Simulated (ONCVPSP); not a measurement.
Cutoff test, actinium, ONCV

actinium (Ac), optimised norm-conserving Vanderbilt (ONCV), made with ONCVPSP 4.0.1 (revPBE, scalar-relativistic). Core [Xe] 4f14 5d10, reference 6s2 6p6 6d1 7s1.5 (charge +0.5). Waves: 6s+7s: rc 2.75 bohr, ncon 4, nbas 7, qcut 3.8 1/bohr, 2 projectors; 6p: rc 3.20 bohr, ncon 4, nbas 7, qcut 4.8 1/bohr, 1 projector; 6d: rc 4.00 bohr, ncon 4, nbas 9, qcut 4.1 1/bohr, 2 projectors, debl 2.2 Ha; f scattering state at 0.16 Ha: rc 4.10 bohr, ncon 5, nbas 9, qcut 3.1 1/bohr, 3 projectors, debl 2.6 Ha. Local part: polynomial inside 2.70 bohr (lpopt 5, dvloc0 2 Ha). Core correction: Teter function, fcfact 2.75, rcfact 1.05.

In the f channel the program set the typed energies aside and used -0.096, 2.504, 5.104 Ha.

Task: For each optimised wave give the share of its norm inside rc, the residual kinetic energy above qcut (Ha) and the cutoffs (Ha) for errors of 10, 1, 0.1 and 0.01 mHa per electron.

Result:

```csv
wave,norm inside rc,residual KE,10 mHa,1 mHa,0.1 mHa,0.01 mHa
6s,0.975,5.2e-05,2.0,5.2,7.1,15.3
7s,0.123,1.4e-04,1.9,5.6,7.8,19.7
6p,0.952,3.5e-08,3.0,3.9,5.5,8.1
6d,0.735,2.7e-09,2.8,4.0,5.1,6.1
d projector 2,0.179,7.9e-07,4.2,5.7,6.7,7.3
f projector 1,0.938,1.7e-02,6.1,18.1,20.5,24.1
f projector 2,0.213,5.0e-02,17.0,24.6,26.9,32.5
f projector 3,0.171,1.2e+00,19.5,30.1,34.2,39.9
```

The occupied waves need 5.6 Ha and 7.8 Ha for 1 and 0.1 mHa. The cutoffs count occupied waves only; projector 3 of the f channel, the hardest unoccupied one, needs 30 Ha at the loose tolerance.

Cost: the ONCVPSP run behind this needed 10 s (wall time) on one thread (processor not recorded).
